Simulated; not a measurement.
The input (input.yaml):

```yaml
crystal:
  periodic: [false, false, false]
  atoms:
    - { symbol: Al, position_ang: [-1.3143, -0.7287, 0.1465] }
    - { symbol: O, position_ang: [-0.1374, -1.6743, -1.4266] }
    - { symbol: "N", position_ang: [0.048, 0.3378, 0.0534] }
    - { symbol: C, position_ang: [0.8937, 1.2453, 0.7889] }
    - { symbol: H, position_ang: [0.3335, -0.6623, -0.7961] }
    - { symbol: Cl, position_ang: [-3.0787, -1.5529, 0.6797] }
    - { symbol: H, position_ang: [-0.1254, -1.475, -2.3598] }
    - { symbol: H, position_ang: [1.3946, 1.9046, 0.0704] }
    - { symbol: H, position_ang: [1.6649, 0.7276, 1.3702] }
    - { symbol: H, position_ang: [0.3211, 1.8779, 1.4734] }
basis:
  gaussian: { orbitals: def2-SVP }
hamiltonian:
  xc: pbe0
  dispersion: d4
relax:
  f_tol: 0.15
  max_steps: 25
  restrain:
    - { distance: [4, 1], at: 0.97, k: 30.0 }
    - { distance: [0, 1], at: 3.17, k: 30.0 }
    - { distance: [4, 2], at: 2.32, k: 30.0 }
```

Run as:

```bash
$ dft run input.yaml --threads 2 --pin off --max-ram 3072MiB --backend cpu --events-out ev --progress --plain --runs-dir out
```

Hardware: 2 threads of Intel(R) Xeon(R) Platinum 8488C (Sapphire Rapids), on a shared host.

Roughly how long does this run take, and how much memory?

15 s, with a peak of 0.23 GiB, for 6 ionic steps.
